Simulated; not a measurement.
Task: Coulomb parameter of the 5f shell of the neptunium ion Np2+ in the model configuration [Rn] 5f4 6d1, as a second difference U = [E(n + 0.25) + E(n - 0.25) - 2 E(n)] / (0.25)^2 with all orbitals relaxed. "Bare": the charge of the atom changes with n. "Screened": the 6d shell takes up the change at fixed total charge, which measures U(5f,5f) + U(6d,6d) - 2 U(5f,6d). Method: Dirac Kohn-Sham, LDA (Slater exchange, Perdew-Wang correlation), spin-unpolarised, spherical densities, point nucleus; open shells are shared between the two j in proportion to 2j + 1; computed with a radial shooting solver on a logarithmic mesh with Libxc functionals. Estimate both.

Result: U(bare) = 12.282 eV, U(screened by 6d) = 2.096 eV.

Timing: 5 timed runs behind this took 0.23 to 0.25 s of wall time each (median 0.24 s), on one thread (processor not recorded).
